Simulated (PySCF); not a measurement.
C2H9AlO2, neutral, multiplicity 1. Atoms are numbered in the order given.

```xyz
14

Al     0.1983    -0.0969    -0.1350
C      1.2253     1.5469    -0.4709
H      1.9560     1.3970    -1.2860
H      1.8091     1.8738     0.4086
H      0.5847     2.3923    -0.7800
C      1.0371    -1.7200     0.5840
H      1.7036    -1.4932     1.4348
H      1.6602    -2.2278    -0.1744
H      0.2941    -2.4567     0.9358
O     -1.2537    -0.3032    -1.1369
H     -1.4556    -1.0627    -1.6895
O     -1.1999     0.5542     1.1891
H     -1.8678     0.3542     0.4843
H     -1.2077     1.5137     1.3246
```

Coordinates come from a B3LYP-D3(BJ)/def2-SVP optimisation. The structure was generated by enumeration; whether it is a known compound was not checked. The values are those of a single conformer.

Level of theory: PBE/def2-TZVP (PySCF).

ESP charges are fitted to the potential on shells at 1.4 to 2.0 van der Waals radii. Atomic charges (e):

```json
[
 {"atom": "Al1", "Mulliken": "0.51", "IAO": "1.10", "ESP fit": "1.13", "Löwdin": "-0.22"},
 {"atom": "C2", "Mulliken": "-0.61", "IAO": "-0.84", "ESP fit": "-0.83", "Löwdin": "-0.50"},
 {"atom": "H3", "Mulliken": "0.13", "IAO": "0.15", "ESP fit": "0.16", "Löwdin": "0.14"},
 {"atom": "H4", "Mulliken": "0.13", "IAO": "0.15", "ESP fit": "0.15", "Löwdin": "0.13"},
 {"atom": "H5", "Mulliken": "0.12", "IAO": "0.14", "ESP fit": "0.14", "Löwdin": "0.13"},
 {"atom": "C6", "Mulliken": "-0.60", "IAO": "-0.83", "ESP fit": "-0.94", "Löwdin": "-0.50"},
 {"atom": "H7", "Mulliken": "0.13", "IAO": "0.15", "ESP fit": "0.19", "Löwdin": "0.14"},
 {"atom": "H8", "Mulliken": "0.12", "IAO": "0.15", "ESP fit": "0.17", "Löwdin": "0.13"},
 {"atom": "H9", "Mulliken": "0.13", "IAO": "0.15", "ESP fit": "0.19", "Löwdin": "0.13"},
 {"atom": "O10", "Mulliken": "-0.60", "IAO": "-0.83", "ESP fit": "-0.94", "Löwdin": "-0.17"},
 {"atom": "H11", "Mulliken": "0.30", "IAO": "0.35", "ESP fit": "0.43", "Löwdin": "0.16"},
 {"atom": "O12", "Mulliken": "-0.45", "IAO": "-0.61", "ESP fit": "-0.67", "Löwdin": "0.02"},
 {"atom": "H13", "Mulliken": "0.35", "IAO": "0.38", "ESP fit": "0.40", "Löwdin": "0.21"},
 {"atom": "H14", "Mulliken": "0.34", "IAO": "0.38", "ESP fit": "0.42", "Löwdin": "0.19"}
]
```
